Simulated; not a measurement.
Q: All-electron atom: U XLVII in [Kr] 4d10. Calculated with a radial shooting solver on a logarithmic mesh with Libxc functionals: Dirac Kohn-Sham, BLYP, spin-unpolarised, spherical densities, finite nucleus; Fermi nuclear charge, rms radius 5.8571 fm.

Spin-orbit splittings of the eigenvalues, e(l+1/2) - e(l-1/2), with zeta = 2 splitting/(2l+1) and mean radii in bohr:

shell  occ.  splitting (eV)  zeta (eV)  <r> j=l-1/2  <r> j=l+1/2
2p        6            3827       2551      0.04577      0.05599
3p        6           895.6      597.0       0.1374       0.1551
3d       10               ?          ?       0.1338       0.1390
4p        6           277.6      185.1       0.2970       0.3252
4d       10           55.56      22.22       0.3137       0.3214

Estimate the 3d splitting.

A: 182.0 eV (zeta = 72.80 eV).

Run time: the calculation behind this needed 0.09 s (wall time) on one thread (processor not recorded).
